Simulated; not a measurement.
## Worked example: the step energy

An elementary step of CH8BFO, singlet (CH₅B ([BH2][CH3]) + H₂O + HF → BH₂F ([BH2][F]) + CH₄ + H₂O; B–C, H–F, H–O broken or loosened, B–F, C–H, H–O formed or tightened). “Start” and “end” are the PBE0-D4/def2-TZVP structures reached by relaxing down either side of its saddle point, with the molecules still in contact.

Program: an electronic-structure code. Basis: def2-TZVPP and def2-QZVPP. Cores are frozen in the correlated methods.

Energies in eV:

| quantity | end | start |
| --- | --- | --- |
| Hartree–Fock, triple zeta (X = 3) | -6575.83695 | -6574.22954 |
| Hartree–Fock, quadruple zeta (X = 4) | -6576.16605 | -6574.53676 |
| MP2 correlation, X = 3 | -22.29395 | -22.92690 |
| MP2 correlation, X = 4 | -24.05206 | -24.68695 |
| CCSD(T) correlation, X = 3 | -24.05715 | -24.66003 |

Work out the step energy at the basis limit: extrapolate Hartree–Fock as E(X) = E∞ + A exp(−7.88 √X) and the MP2 correlation as E(X) = E∞ + B X^−2.97 (the exponents that Neese and Valeev fitted for def2-TZVPP and QZVPP), then add CCSD(T) − MP2 in triple zeta.

Each step is linear, so take the differences first (end − start): Hartree–Fock -1.60741 (X = 3) and -1.62929 (X = 4); MP2 correlation 0.63295 and 0.63489; CCSD(T) correlation 0.60288.
Two points give E∞ = E(4) + w [E(4) − E(3)], with w = 1/(exp(7.88 (2 − √3)) − 1) = 0.1377 for Hartree–Fock and w = 1/((4/3)^2.97 − 1) = 0.7407 for the correlation.
Hartree–Fock: -1.62929 + 0.1377 × (-0.02188) = -1.6323 eV.
MP2 correlation: 0.63489 + 0.7407 × 0.00194 = 0.6363 eV.
CCSD(T) − MP2: 0.60288 − 0.63295 = -0.0301 eV.
Sum: -1.6323 + 0.6363 + (-0.0301) = -1.0261 eV, or -23.66 kcal/mol. Plain CCSD(T) in triple zeta gives -1.0045 eV, so the larger basis shifts the result by -0.0216 eV.

No T1 diagnostic of these runs exceeds 0.011.

Labels in which every atom is bracketed show which atoms are joined, not bond orders.

For scale, one of the runs: CCSD(T)/def2-TZVPP, 236 basis functions, launched by `dft run in.yaml --threads 4 --pin off --events-out ev --progress --plain --max-ram 9574MiB`. The run took 100 s on 4 CPU threads of an Arm Neoverse V2 (shared host), with 4.7 GiB of host memory at its peak.
